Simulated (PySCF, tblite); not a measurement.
# MgClCH3 and hydrogen chloride

A gas-phase complex of MgClCH3 and hydrogen chloride; neutral, singlet. The structure comes from a short search (6 tight-binding starts) and was optimised by PBE0-D3(BJ)/def2-SVPD; another way of binding may lie lower.

This structure isn't a minimum: the optimisation stopped short of the minimum along a soft mode, which is imaginary here (19i cm⁻¹ by PBE0-D3(BJ)/def2-SVPD), and forces of up to 0.015 eV/Å are left. All values below rest on it.

Parts: 1 = MgClCH3 ([CH3][Mg][Cl]), atoms 1–6; 2 = hydrogen chloride (Cl), atoms 7–8.

Coordinates in Å:
```
C1     -0.162   -0.305    0.859
Mg2     0.644    0.652   -0.797
Cl3     0.972    1.103   -3.043
H4      0.095    0.225    1.791
H5      0.217   -1.336    0.958
H6     -1.261   -0.367    0.811
Cl7     2.431    2.578   -0.607
H8      2.110    2.286   -1.891
```

Contacts between parts, classed by geometry: H8···Cl3 2.005 Å (hydrogen bond, 144°); Mg2···Cl7 2.635 Å (ion contact).

Deforming the relaxed parts to their shape here costs 5.0 kcal/mol, which the interaction energies leave out.

Interaction energies are complex less parts, with the parts frozen as they stand in it; counterpoise-corrected, in kcal/mol (PySCF).

(1) Give the interaction energy at each level run.

(2) What holds them together? Decompose the wB97M-D3(BJ)/def2-TZVPD energy: frozen parts, their antisymmetrised product, then relaxation.

The parts were also relaxed and run alone, at the levels used for the complex: vibrations by PBE0-D3(BJ)/def2-SVPD; shieldings by PBE0/pcSseg-2; core levels by delta-SCF with SCAN, pcX-2 on the ionised atom and pcseg-1 elsewhere, spin-free X2C (2p3/2 is the spin-free 2p value less a third of a first-order spin-orbit splitting).

Values alone: Cl7–H8 bond (Å): 1.288; stretch carried by H8 (cm⁻¹, harmonic): 2996; its infrared intensity (km/mol): 48; shielding of H8 (ppm): 30.41; shielding of Cl3 (ppm): 1025.5; shielding of Mg2 (ppm): 469.1; shielding of Cl7 (ppm): 938.5; Mg2 1s core level (eV): 1311.90; Cl3 2p3/2 core level (eV): 204.74; Cl7 2p3/2 core level (eV): 207.38.

(3) What does binding change?

## Answers

(1) 
```csv
level,interaction,superposition error removed
wB97M-D3(BJ)/def2-TZVPD,-12.36,-0.25
PBE0-D3(BJ)/def2-TZVPD,-14.85,-0.29
```

(2) electrostatic -29.8, Pauli repulsion +43.0, orbital relaxation -24.0, dispersion correction -1.8 kcal/mol, which sum to the value before the counterpoise correction; the Pauli term holds the exchange-correlation of the frozen density too. Of the attraction, 54 % is electrostatic, 43 % is orbital relaxation, 3 % is dispersion correction.

(3) 
```csv
property,alone,in the complex,change
Cl7–H8 bond (Å),1.288,1.355,+0.067
"stretch carried by H8 (cm⁻¹, harmonic)",2996,2200,-796
its infrared intensity (km/mol),48,1276,
shielding of H8 (ppm),30.41,20.16,-10.25
shielding of Cl3 (ppm),1025.5,880.2,-145.3
shielding of Mg2 (ppm),469.1,491.0,+21.9
shielding of Cl7 (ppm),938.5,812.3,-126.2
Mg2 1s core level (eV),1311.90,1311.79,-0.11
Cl3 2p3/2 core level (eV),204.74,205.20,+0.46
Cl7 2p3/2 core level (eV),207.38,207.33,-0.05
```

Density functionals tend to overstate the lengthening and the red shift of so strongly bound an X–H bond.

The 5 runs behind this took 8.2 min in all, one thread each of Arm Neoverse V1 on a shared host, launched as `OMP_NUM_THREADS=1 python cluster_run.py task.json out`.
